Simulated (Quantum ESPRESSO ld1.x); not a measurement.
Values are calculated unless marked as measured or tabulated.
Cf IV, 95 electrons, occupied as [Rn] 5f9.

Code: ld1.x of Quantum ESPRESSO 7.5. Model: scalar-relativistic Kohn-Sham, LDA (Slater exchange, Perdew-Wang correlation), spin-unpolarised, spherical densities, point nucleus.

Energy parts (hartree):
part                      energy
total                 -32928.077
kinetic                39983.186
electron-nucleus      -84437.000
Hartree                12039.242
exchange-correlation    -513.506

Orbitals (lengths in bohr, moments of r in powers of bohr):
orbital  occ.  eigenvalue (hartree)      <r>      <r^2>
1s          2            -4989.3457  0.01237  0.0002172
2s          2             -957.0813  0.05192   0.003219
2p          6             -775.1048  0.04937   0.002993
3s          2             -247.2403   0.1342    0.02066
3p          6             -197.5321   0.1401    0.02280
3d         10             -158.8493   0.1279    0.01909
4s          2              -66.0297   0.2888    0.09408
4p          6              -49.8542   0.3142     0.1121
4d         10              -35.1397   0.3249     0.1213
4f         14              -20.0585   0.3157     0.1159
5s          2              -15.9090   0.5881     0.3867
5p          6              -10.7414   0.6664     0.4985
5d         10               -5.7476   0.7716     0.6760
6s          2               -3.1300    1.285      1.843
6p          6               -1.9011    1.597      2.862
5f          9               -1.2169    1.124      1.528

The highest occupied level is 5f at -33.112 eV. Summed over all electrons, <r^2> = 49.22 bohr^2, which gives a Langevin (diamagnetic) susceptibility term of -39 x 10^-6 cm^3/mol. The density falls to 0.001 e/bohr^3 at r = 3.37 bohr.

Time and hardware: the calculation behind this took 0.81 s of wall time on one thread of Intel Xeon at 2.6 GHz. The host was shared with other jobs, which can slow a run.
